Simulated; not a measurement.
A set of 12 reactions (hydrolysis), with CCSD(T)/CBS values in kJ/mol:

```csv
reaction,ΔE
`CCC=S` + H₂O → `OCC=S` + CH₄,35.4
`F[Si](F)([SiH3])Br` + H₂O → `O[Si](F)(F)[SiH3]` + HBr,-16.8
`C/C=C\F` + H₂O → `C/C=C/O` + H–F,-9.0
`NBS` + H₂O → `NBO` + H₂S,-47.0
`NCC[SiH2]N` + H₂O → `NCCO` + `N[SiH3]`,80.5
`CC[SiH](C)F` + H₂O → `C[SiH](F)CO` + CH₄,62.9
`O[SiH](O)C#C[SiH3]` + H₂O → `O[SiH](O)O` + `C#C[SiH3]`,-75.5
`COCCOC=O` + H₂O → `COCO` + `COC=O`,27.5
`NBC1N[SiH2]1` + H₂O → `NBO` + `C1N[SiH2]1`,-94.0
`F[SiH]([AlH2])[AlH][Cl]` + H₂O → `[OH][AlH][Cl]` + `F[SiH2][AlH2]`,-117.7
`CB[SiH2]S` + H₂O → `CBO` + `[SiH3]S`,-158.5
`[NH2][Al]([OH])[CH]=O` + H₂O → `[NH2][Al]([OH])[OH]` + `C=O`,-145.6
```

Computed with an electronic-structure code on PBE0-D4/def2-TZVP structures; ΔE is electronic, products minus reactants. CCSD(T)/CBS is the MP2 limit (def2-TZVPP, def2-QZVPP) plus CCSD(T) − MP2 in def2-TZVPP, frozen cores. This one scheme is used for every species. Double bonds are as drawn, so ΔE can hold a change between cis and trans. Functionals use def2-TZVPP. B3LYP here is the variant with VWN-RPA as its local correlation; programs differ in this. For Br outer-core shells are correlated without core-valence functions, which leaves a few kJ/mol of doubt a bond. Scalar relativity is left out up to krypton. One conformer a species, not always the lowest. Close contacts that the SMILES don't draw, and that count in the energies: Cl···Al 2.51 Å in `F[SiH]([AlH2])[AlH][Cl]`.

(1) Give the mean, mean absolute and largest difference (level minus CCSD(T)/CBS, kJ/mol) for: PBE-D4, r2SCAN-D4, PBE0-D4, B3LYP-D4, ωB97X-V, B2PLYP, B3LYP, HF/def2-TZVPP, SCS-MP2/def2-TZVPP, CCSD/def2-TZVPP, CCSD(T)/def2-TZVPP, MP2/def2-QZVPP, SCS-MP2/def2-QZVPP, CCSD/CBS(def2). (Estimate.)

The largest T1 diagnostic in the set is 0.016, for `OCC=S` (customary mark 0.02).

CCSD(T)/CBS is a level of theory with its own doubt, and the functionals carry their triple-zeta basis error, so these figures describe this set and don't rank the functionals.

Answers

(1) The calculation gave: 
| level | mean | mean absolute | largest |
| --- | --- | --- | --- |
| PBE-D4 | 1.8 | 9.3 | 28.9 |
| r2SCAN-D4 | -4.8 | 6.0 | -19.1 |
| PBE0-D4 | 0.6 | 6.2 | 21.3 |
| B3LYP-D4 | -6.0 | 6.7 | -14.7 |
| ωB97X-V | -6.1 | 6.7 | -12.1 |
| B2PLYP | -9.2 | 9.6 | -16.7 |
| B3LYP | -11.7 | 12.7 | -19.4 |
| HF/def2-TZVPP | -19.3 | 20.6 | -48.7 |
| SCS-MP2/def2-TZVPP | -6.7 | 6.7 | -19.4 |
| CCSD/def2-TZVPP | -6.1 | 6.3 | -11.7 |
| CCSD(T)/def2-TZVPP | -4.0 | 4.0 | -8.0 |
| MP2/def2-QZVPP | -0.3 | 4.0 | -8.7 |
| SCS-MP2/def2-QZVPP | -4.5 | 4.9 | -18.0 |
| CCSD/CBS(def2) | -2.1 | 2.6 | -7.7 |

Wall-clock times of runs on species here (2 to 15 atoms): PBE-D4/def2-TZVPP single point (35 runs), 0.2 to 7.5 s each on 2 to 4 threads, plus one NVIDIA H100 GPU for 2 of the runs; r2SCAN-D4/def2-TZVPP single point (35 runs), 0.45 to 9.1 s each on 2 to 4 threads, plus one NVIDIA H100 GPU for 2 of the runs; MP2/def2-QZVPP single point (23 runs), 4.5 to 42 s each on 2 to 4 threads, plus one NVIDIA H100 GPU for 2 of the runs; PBE0-D4/def2-TZVP vibrational analysis (29 runs), 0.8 s to 4.9 min each on 2 to 4 threads, plus one NVIDIA H100 GPU for 2 of the runs. They ran on various AMD EPYC, Arm Neoverse and Intel Xeon processors (where recorded). Some hosts and some GPUs were shared, and the program was a development build.
